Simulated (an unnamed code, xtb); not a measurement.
**C4H9ClSi: which of two isomers lies lower**

Structure a is `[SiH3][C@@H]1CC[C@@H]1Cl`, a singlet and structure b is `[SiH3][C@H]1C[C@@H](Cl)C1`, a singlet. Both are isolated molecules in the gas phase, relaxed with PBE-D3(BJ)/def2-SVP.

Runs give these differences E(b) − E(a): GFN2-xTB +1.56 kcal/mol; HF/STO-3G −1.16 kcal/mol (at GFN2-xTB geometries); r2SCAN-D4/def2-SVP +0.44 kcal/mol (at GFN2-xTB geometries).

Which of the two would you expect CCSD(T)/def2-SVP + ΔMP2/def2-TZVPP electronic energies to favour?

Too close to call at this level: CCSD(T)/def2-SVP + ΔMP2/def2-TZVPP gives E(b) − E(a) = 0.00 kcal/mol.

Level by level:

```tsv
level	geometry	E(b) − E(a) (kcal/mol)	departure from the last row (kcal/mol)	job, with rough time for the two
GFN2-xTB	GFN2-xTB	+1.56	+1.56	optimisation
HF/STO-3G	GFN2-xTB	−1.16	−1.16	single point, 0.4 s
r2SCAN-D4/def2-SVP	GFN2-xTB	+0.44	+0.45	single point, 3.1 s
PBE-D3(BJ)/def2-SVP	PBE-D3(BJ)/def2-SVP	+0.87	+0.87	optimisation, 23 s
HF/def2-SVP	PBE-D3(BJ)/def2-SVP	−0.30	−0.30	part of the CCSD(T) run
MP2/def2-SVP	PBE-D3(BJ)/def2-SVP	+0.38	+0.38	part of the CCSD(T) run
CCSD(T)/def2-SVP	PBE-D3(BJ)/def2-SVP	+0.43	+0.43	single point
CCSD(T)/def2-SVP + ΔMP2/def2-TZVPP	PBE-D3(BJ)/def2-SVP	0.00		single point, 37 s
```

As drawn, both hold the same kinds of bond in the same numbers.

The largest departure from CCSD(T)/def2-SVP + ΔMP2/def2-TZVPP is that of GFN2-xTB, 1.56 kcal/mol. The last row adds to CCSD(T) the change of the MP2 difference between the two basis sets, here −0.43 kcal/mol.

With thermal terms from frequencies at re-optimised GFN2-xTB minima (ideal gas, soft modes damped towards free rotors, one conformer each, 298.15 K, 1 atm): on the last row, ΔE + ΔZPE = −0.25, ΔH = −0.13, ΔG = −0.58 kcal/mol.

The correlated steps freeze 14 core orbitals. Programs: unnamed code, xtb 6.7.1; the last row on 2 threads of Intel(R) Xeon(R) 6975P-C (Granite Rapids) on a shared host.
